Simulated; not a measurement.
Calculated with an electronic-structure code (gas phase, PBE0-D4/def2-TZVP geometries, no zero-point term in ΔE). CCSD(T)/CBS is the MP2 limit (def2-TZVPP, def2-QZVPP) plus CCSD(T) − MP2 in def2-TZVPP, frozen cores. This one scheme is used for every species. Functionals use def2-TZVPP. def2 core potentials past Kr. For Sn outer-core shells are correlated without core-valence functions, which leaves a few kJ/mol of doubt a bond. One conformer a species, not always the lowest.

Reaction (ligand exchange at the Sn–S bond): `N=C[S][SnH3]` + `CCO` → `CC[O][SnH3]` + `N=CS`

```json
{"level": "ωB97M-V", "ΔE (kJ/mol)": "39.7"}
{"level": "r2SCAN", "ΔE (kJ/mol)": "43.1"}
{"level": "PBE0", "ΔE (kJ/mol)": "48.7"}
{"level": "CCSD/def2-TZVPP", "ΔE (kJ/mol)": "37.9"}
```

Task: What does CCSD(T)/CBS give? (An estimate is asked.)

Result: Computed: +40.7 kJ/mol. The listed levels differ from it by -1.0, 2.4, 8.0, -2.8 kJ/mol.

Largest T1 diagnostic among the species: 0.015.

In def2-TZVPP, CCSD(T) changes the Hartree–Fock value by +3.3 kJ/mol (the triples alone add +1.1 kJ/mol) and MP2 changes it by +5.6 kJ/mol.

CCSD(T)/CBS has its own doubt, a few kJ/mol and more with outer-core shells, so smaller differences from it don't rank the levels.

Wall-clock times of runs on species here (6 to 12 atoms): PBE0-D4/def2-TZVPP single point (4 runs), 1.2 to 4.1 s each; PBE0-D4/def2-TZVP vibrational analysis (2 runs), 63 s to 2.9 min each. They ran on 2 to 4 threads of various AMD EPYC and Arm Neoverse processors (where recorded). Some hosts were shared with other jobs. The program was a development build.
